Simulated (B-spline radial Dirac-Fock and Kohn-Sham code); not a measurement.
# Photoionisation of thorium ions at Ga Kα (9251.7 eV)

Calculated with a radial finite-basis atomic code, using a relativistic central-field model (Hartree-Slater potential of the initial state, Latter tail, multipole expansion of the photon field, Dirac-Fock thresholds). Cross sections in kb; a dash marks an empty subshell or a threshold above the photon energy.

```csv
ion,configuration,total,3p3/2,4s,4f7/2,5d3/2,6s
Th,[Rn] 6d2 7s2,77.28,16.1,1.80,0.559,0.484,0.0986
Th⁺,[Rn] 6d1 7s2,77.29,16.1,1.80,0.559,0.484,0.0993
Th⁴⁺,[Xe] 4f14 5d10 6s2 6p6,77.28,16.1,1.80,0.559,0.486,0.102
```
